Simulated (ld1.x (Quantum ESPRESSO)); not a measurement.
Building the ultrasoft potential for gold (Au) (Wu–Cohen, scalar-relativistic).

The input file (ld1.x (Quantum ESPRESSO) 7.5):

```
&input
   title='Au', zed=79., rel=1, dft='WC', iswitch=3,
   config='[Xe] 4f14 5d8 6s0 6p0',
   nld=3, rlderiv=2.70, eminld=-5.0, emaxld=5.0, deld=0.02
 /
 &inputp
   pseudotype=3, tm=.true., lloc=-2, rcloc=2.15,
   nlcc=.false.,
   file_pseudopw='Au.UPF', file_wfcaegen='ae.wfc', file_wfcncgen='nc.wfc', file_beta='beta', file_chi='chi', file_wfcusgen='us.wfc'
 /
6
6S  1  0   0.00   0.00  2.05  2.20  0.0
6S  1  0   0.00  -0.35  2.05  2.20  0.0
6P  2  1   0.00   0.00  1.90  2.50  0.0
6P  2  1   0.00  -0.50  1.90  2.50  0.0
5D  3  2   8.00   0.00  1.40  1.85  0.0
5D  3  2   0.00  -1.65  1.40  1.85  0.0
 &test
   configts(1)='5d8 6s0 6p0'
 /
```

Command:

```bash
ld1.x < Au.in > Au.out
```

The program printed (shortened: banner, matrices, multipoles, cross overlaps and the repeated all-electron block are left out):

```
Program LD1 v.7.5
     --------------------------- All-electron run ----------------------------

     Au
     scalar relativistic calculation

     atomic number is 79.00
     dft =WC   lsd =0 sic =0 latt =0  beta=0.20 tr2=1.0E-14
     Exchange-correlation= WC
                           (   1   4  11   4   0   0   0)
     mesh =1279 r(mesh) = 100.03820 a.u. xmin = -7.00 dx = 0.01250
     1 Ry =  13.60569312 eV, c = 137.03599908

     n l     nl                  e(Ry)          e(Ha)          e(eV)
     1 0     1S 1( 2.00)     -5940.0581     -2970.0291    -80818.6079
     2 0     2S 1( 2.00)     -1050.2541      -525.1271    -14289.4350
     2 1     2P 1( 6.00)      -908.2831      -454.1415    -12357.8208
     3 0     3S 1( 2.00)      -249.9363      -124.9681     -3400.5559
     3 1     3P 1( 6.00)      -208.7650      -104.3825     -2840.3931
     4 0     4S 1( 2.00)       -56.3448       -28.1724      -766.6098
     4 1     4P 1( 6.00)       -42.8456       -21.4228      -582.9441
     3 2     3D 1(10.00)      -164.7949       -82.3975     -2242.1492
     5 0     5S 1( 2.00)       -10.6381        -5.3190      -144.7386
     5 1     5P 1( 6.00)        -7.0355        -3.5178       -95.7229
     4 2     4D 1(10.00)       -26.6452       -13.3226      -362.5259
     4 3     4F 1(14.00)        -8.6595        -4.3298      -117.8188
     5 2     5D 1( 8.00)        -2.9890        -1.4945       -40.6672
     6 0     6S 1( 0.00)        -2.4449        -1.2225       -33.2652
     6 1     6P 1( 0.00)        -1.7277        -0.8638       -23.5060

     final scf error:  2.8E-15 reached in  30 iterations

     Etot =  -38016.484776 Ry,  -19008.242388 Ha, -517240.625476 eV

     Ekin =   42546.878087 Ry,   21273.439044 Ha,  578879.766593 eV
     Encl =  -94409.431502 Ry,  -47204.715751 Ha,-1284505.752931 eV
     Eh   =   14565.759095 Ry,    7282.879547 Ha,  198177.248345 eV
     Exc  =    -719.690456 Ry,    -359.845228 Ha,   -9791.887483 eV

     normalization and overlap integrals

     s(1S/1S) =  1.000000  <r> =   0.0169  <r2> =    0.0004  r(max) =   0.0104
     s(2S/2S) =  1.000000  <r> =   0.0711  <r2> =    0.0060  r(max) =   0.0604
     s(2P/2P) =  1.000000  <r> =   0.0642  <r2> =    0.0050  r(max) =   0.0501
     s(3S/3S) =  1.000000  <r> =   0.1838  <r2> =    0.0387  r(max) =   0.1704
     s(3P/3P) =  1.000000  <r> =   0.1851  <r2> =    0.0397  r(max) =   0.1683
     s(4S/4S) =  1.000000  <r> =   0.4070  <r2> =    0.1870  r(max) =   0.3841
     s(4P/4P) =  1.000000  <r> =   0.4336  <r2> =    0.2137  r(max) =   0.4038
     s(3D/3D) =  1.000000  <r> =   0.1677  <r2> =    0.0329  r(max) =   0.1378
     s(5S/5S) =  1.000000  <r> =   0.9234  <r2> =    0.9561  r(max) =   0.8441
     s(5P/5P) =  1.000000  <r> =   1.0618  <r2> =    1.2726  r(max) =   0.9446
     s(4D/4D) =  1.000000  <r> =   0.4584  <r2> =    0.2428  r(max) =   0.4088
     s(4F/4F) =  1.000000  <r> =   0.4983  <r2> =    0.3008  r(max) =   0.3746
     s(5D/5D) =  1.000000  <r> =   1.4333  <r2> =    2.3754  r(max) =   1.1830
     s(6S/6S) =  1.000000  <r> =   2.2694  <r2> =    5.7528  r(max) =   2.0504
     s(6P/6P) =  1.000000  <r> =   2.7858  <r2> =    8.6764  r(max) =   2.5044

     ------------------------ End of All-electron run ------------------------

     --------------------- Generating US pseudopotential ---------------------

      Generating local potential from pseudized AE potential:
      Matching radius rcloc =   2.1500
      Enforcing V''(0)=0 (lloc=-2)

      Local pseudo, rcloc= 2.129 Estimated cut-off energy=     6.38 Ry

      Wfc   6S  rcut= 2.025  Using Troullier-Martins method
      Wfc-us  6S rcutus= 2.183  Estimated cut-off energy=     9.66 Ry

      Wfc   6S  rcut= 2.025  Using Troullier-Martins method
      Wfc-us  6S rcutus= 2.183  Estimated cut-off energy=    13.46 Ry

      Wfc   6P  rcut= 1.879  Using Troullier-Martins method
      Wfc-us  6P rcutus= 2.473  Estimated cut-off energy=    12.21 Ry

      Wfc   6P  rcut= 1.879  Using Troullier-Martins method
      Wfc-us  6P rcutus= 2.473  Estimated cut-off energy=    14.32 Ry

      Wfc   5D  rcut= 1.392  Using Troullier-Martins method
      Wfc-us  5D rcutus= 1.832  Estimated cut-off energy=    35.05 Ry

      Wfc   5D  rcut= 1.392  Using Troullier-Martins method
      Wfc-us  5D rcutus= 1.832  Estimated cut-off energy=    45.52 Ry

     ------------------- End of pseudopotential generation -------------------

     Computing logarithmic derivative in   2.71644
     Computing logarithmic derivative in   2.71644
     Computing the partial wave expansion
     R is outside the sphere for l=    0 j= 0.00
     R is outside the sphere for l=    0 j= 0.00
     R is outside the sphere for l=    1 j= 0.00
     R is outside the sphere for l=    1 j= 0.00
     R is outside the sphere for l=    2 j= 0.00
     R is outside the sphere for l=    2 j= 0.00

     ---------------------- Testing the pseudopotential ----------------------

     Au
     scalar relativistic calculation

     atomic number is 79.00   valence charge is 11.00
     dft =WC   lsd =0 sic =0 latt =0  beta=0.20 tr2=1.0E-14
     mesh =1279 r(mesh) = 100.03820 xmin = -7.00 dx = 0.01250

     n l     nl             e AE (Ry)        e PS (Ry)    De AE-PS (Ry)
     3 2     5D   1( 8.00)       -2.98898       -2.98898        0.00000
     1 0     6S   1( 0.00)       -2.44495       -2.44495        0.00000
     2 1     6P   1( 0.00)       -1.72766       -1.72766        0.00000

     eps = 5.4E-15  iter =  3

     Etot =  -38016.484776 Ry,  -19008.242388 Ha, -517240.625476 eV
     Etotps =   -61.626156 Ry,     -30.813078 Ha,    -838.466573 eV

     Ekin =      36.950706 Ry,      18.475353 Ha,     502.739966 eV
     Encl =    -114.031697 Ry,     -57.015848 Ha,   -1551.480271 eV
     Ehrt =      40.140997 Ry,      20.070498 Ha,     546.146081 eV
     Ecxc =      -8.068988 Ry,      -4.034494 Ha,    -109.784173 eV
     Epseu=     -16.617174 Ry,      -8.308587 Ha,    -226.088175 eV

     ---------------------- End of pseudopotential test ----------------------
```

Generation and configuration tests took about 2.2 s on one core of a shared server CPU.

Transferability test of the new file with ld1.x, input:

```
&input
   title='Au', zed=79., rel=1, dft='WC', iswitch=2,
   config='[Xe] 4f14 5d8 6s0 6p0'
 /
 &test
   file_pseudo='Au.UPF', nconf=8,
   configts(1)='5d8 6s0 6p0',
   configts(2)='5d10 6s1 6p0',
   configts(3)='5d10 6s0 6p0',
   configts(4)='5d9 6s0 6p0',
   configts(5)='5d10 6s0.5 6p0',
   configts(6)='5d9 6s1 6p0',
   configts(7)='5d10 6s0 6p1',
   configts(8)='5d9 6s1 6p1'
 /
```

```bash
ld1.x < Au.test.in > Au.test.out
```

Pseudopotential blocks of its output, shortened (energy terms left out):

```
     ---------------------- Testing the pseudopotential ----------------------

     n l     nl             e AE (Ry)        e PS (Ry)    De AE-PS (Ry)
     3 2     5D   1( 8.00)       -2.98898       -2.98898        0.00000
     1 0     6S   1( 0.00)       -2.44495       -2.44495        0.00000
     2 1     6P   1( 0.00)       -1.72766       -1.72766        0.00000

     eps = 5.4E-15  iter =  3

     Etot =  -38016.484776 Ry,  -19008.242388 Ha, -517240.625476 eV
     Etotps =   -61.626156 Ry,     -30.813078 Ha,    -838.466573 eV

     ---------------------- End of pseudopotential test ----------------------
```

The test run then stopped with an error in chargeps: “negative rho”.
